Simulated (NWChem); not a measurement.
```
           SMILES   formula  geometry optimised at
-  --------------  --------  ---------------------
A    [SH][Zn][SH]    ZnH2S2          PBE0/def2-SVP
B  C1(F)=C(OCO1)F  C3H2F2O2          PBE0/def2-SVP
C   [Cl][InH][Cl]    InHCl2          PBE0/def2-SVP
D        [F][ZnH]      ZnHF          PBE0/def2-SVP
```

**Question.** Rank by dipole moment, lowest first, as NWChem gives it at TPSS/def2-SVP; def2 core potentials past Kr. Flexible species stand in one conformer each, which need not be the lowest.

**Answer.** A (1.18 D), B (1.50 D), D (1.75 D), C (2.41 D)
